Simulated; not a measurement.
The nobelium ion No3+, 99 electrons, occupied as [Rn] 5f12 7p1 (not the ground configuration). Calculated with a radial shooting solver on a logarithmic mesh with Libxc functionals: scalar-relativistic Kohn-Sham, PBE, spin-polarised, spherical densities, finite nucleus; open shells are filled with parallel spins first (spin-orbit coupling, left out, can overturn this in heavy ions); Fermi nuclear charge, rms radius 5.9 fm (estimated from 0.836 A^(1/3) + 0.57 fm).

Normalised radial functions P(r) = r R(r), r in bohr:

```
   r/bohr * 6s up, o 6p down (the largest magnitude, 1.1, reaches the edge; | marks zero, & curves that meet)
 0.002808                             o   *
 0.003867                             |o  *
 0.005326                             |o  *
 0.007276                             | o*
  0.01002                             | &
   0.0138                            *|  o
  0.01885                          *  |   o
  0.02596                        *    |    o
  0.03575                        *    |   o
  0.04884                           * |o
  0.06726                         o   |    *
  0.09262                       o     |       *
   0.1265                          o  |  *
   0.1743                     *       |    o
     0.24                    *        |        o
   0.3278                             |o   *
   0.4515                 o           |              *
   0.6218                     o       | *
   0.8562        *                    |         o
     1.17  *                          |                      o
    1.611             *               |                    o
    2.218                        *    |          o
    3.031                            *|  o
    4.174                             *o
    5.748                             &
    7.852                             &
    10.81                             &
```

6s up: eigenvalue -102.64 eV, 5 radial nodes at r = 0.0126, 0.0533, 0.138, 0.300, 0.636 bohr, <r> = 1.18 bohr, 90 % of the charge inside 1.67 bohr. 6p down: eigenvalue -60.869 eV, 4 radial nodes at r = 0.0517, 0.147, 0.332, 0.731 bohr, <r> = 1.47 bohr, 90 % of the charge inside 2.11 bohr.

Cost: the calculation behind this needed 0.47 s of wall time on one thread (processor not recorded).
